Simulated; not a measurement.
The numbers below are computed, except where a source is named.
All-electron atom: Pa5+ in [Rn].

Level of theory: scalar-relativistic Kohn-Sham, r2SCAN, spin-polarised, spherical densities, finite nucleus; meta-GGA in the generalised Kohn-Sham scheme; Fermi nuclear charge, rms radius 5.6995 fm (a radial shooting solver on a logarithmic mesh with Libxc functionals).

Energy parts (hartree):
| part | energy |
|---|---|
| total | -27189.7281 |
| kinetic | 31798.5173 |
| electron-nucleus | -68493.1693 |
| Hartree | 9966.0418 |
| exchange-correlation | -461.1179 |

Orbitals (lengths in bohr, moments of r in powers of bohr; r(90%) holds 90 % of the orbital's charge):
| orbital | occ. | eigenvalue (hartree) | <r^2> | r(90%) | <r> | <1/r> |
|---|---|---|---|---|---|---|
| 1s | 2 | -4155.341 | 0.0002702 | 0.0257 | 0.01388 | 120.2 |
| 2s | 2 | -776.7240 | 0.004040 | 0.0910 | 0.05826 | 28.35 |
| 2p | 6 | -648.2995 | 0.003592 | 0.0885 | 0.05413 | 23.82 |
| 3s | 2 | -197.4482 | 0.02584 | 0.221 | 0.1502 | 10.47 |
| 3p | 6 | -161.5602 | 0.02761 | 0.231 | 0.1542 | 9.190 |
| 3d | 10 | -129.7366 | 0.02300 | 0.217 | 0.1403 | 8.528 |
| 4s | 2 | -51.78832 | 0.1197 | 0.466 | 0.3258 | 4.558 |
| 4p | 6 | -40.01391 | 0.1392 | 0.506 | 0.3502 | 4.028 |
| 4d | 10 | -27.89381 | 0.1525 | 0.538 | 0.3640 | 3.635 |
| 4f | 14 | -15.00504 | 0.1538 | 0.562 | 0.3622 | 3.286 |
| 5s | 2 | -13.02402 | 0.5205 | 0.963 | 0.6827 | 2.039 |
| 5p | 6 | -9.40483 | 0.6578 | 1.09 | 0.7659 | 1.768 |
| 5d | 10 | -5.48462 | 0.9140 | 1.31 | 0.8977 | 1.471 |
| 6s | 2 | -3.55577 | 2.373 | 2.06 | 1.461 | 0.9031 |
| 6p | 6 | -2.59145 | 3.259 | 2.42 | 1.712 | 0.7562 |

The highest occupied level is 6p at -70.517 eV. Summed over all electrons, <r^2> = 43.65 bohr^2, which gives a Langevin (diamagnetic) susceptibility term of -34.6 x 10^-6 cm^3/mol. For comparison, the ionisation energy in NIST's Atomic Spectra Database is 72 eV (theoretical). In exact Kohn-Sham theory the highest level is minus the ionisation energy, but local and semilocal functionals leave it too shallow, through self-interaction and a potential that decays too fast; potentials with the right tail come closer. The electron density at the nucleus is 6.295e+06 e/bohr^3 (large components only). The density falls to 0.001 e/bohr^3 at r = 3.32 bohr.

Beside tabulated values, note that scalar-relativistic runs lack spin-orbit coupling.

The calculation behind this took 0.31 s on one thread (processor not recorded).
